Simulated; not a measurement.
Task: All-electron atom: Am3+ in [Rn] 5f6. All-electron calculation, scalar-relativistic Kohn-Sham, SOGGA, spin-polarised, spherical densities, finite nucleus; open shells are filled with parallel spins first (spin-orbit coupling, left out, can overturn this in heavy ions); Fermi nuclear charge, rms radius 5.9048 fm. Program: a radial shooting solver on a logarithmic mesh with Libxc functionals. Some entries of the table are withheld. Estimate them.

| orbital | occ. | eigenvalue (hartree) | <1/r> (bohr^-1) |
|---|---|---|---|
| 1s down | 1 | -4607.902 | 129.9 |
| 1s up | 1 | -4607.901 | 129.9 |
| 2s up | 1 | -873.1908 | 30.66 |
| 2s down | 1 | -873.1899 | 30.66 |
| 2p up | 3 | -717.8768 | 25.17 |
| 2p down | 3 | -717.8760 | 25.17 |
| 3s up | 1 | -223.5047 | 11.27 |
| 3s down | 1 | -223.4801 | 11.27 |
| 3p up | 3 | -180.7022 | 9.736 |
| 3p down | 3 | -180.6765 | 9.737 |
| 3d up | 5 | -145.2348 | 8.999 |
| 3d down | 5 | -145.2144 | 9.000 |
| 4s up | 1 | -58.73368 | 4.931 |
| 4s down | 1 | -58.71698 | 4.931 |
| 4p up | 3 | -44.75974 | 4.304 |
| 4p down | 3 | -44.74524 | 4.304 |
| 4d up | 5 | -31.28611 | 3.888 |
| 4d down | 5 | -31.27009 | 3.888 |
| 4f up | 7 | -17.23773 | 3.548 |
| 4f down | 7 | -17.21329 | 3.548 |
| 5s up | 1 | -14.01327 | 2.247 |
| 5s down | 1 | -13.93280 | 2.254 |
| 5p up | 3 | -9.62552 | 1.930 |
| 5p down | 3 | -9.52121 | 1.937 |
| 5d up | 5 | -5.16221 | 1.610 |
| 5d down | 5 | -5.03566 | 1.617 |
| 6s up | 1 | -2.89912 | 0.9686 |
| 6s down | 1 | -2.77503 | 0.9581 |
| 6p up | 3 | (1) | 0.7741 |
| 6p down | 3 | (2) | 0.7587 |
| 5f up | 6 | -1.13338 | 1.071 |
| 5f down | 0 | -1.00540 | 1.054 |
| 6d up | 0 | (3) | 0.5269 |
| 7s up | 0 | -0.84527 | 0.4083 |
| 7s down | 0 | -0.81536 | 0.4005 |
| 6d down | 0 | (4) | 0.5077 |

Result: 
(1) 6p up eigenvalue (hartree): -1.82602
(2) 6p down eigenvalue (hartree): -1.73206
(3) 6d up eigenvalue (hartree): -0.85857
(4) 6d down eigenvalue (hartree): -0.80964

The run behind this took 0.47 s on one thread (processor not recorded).
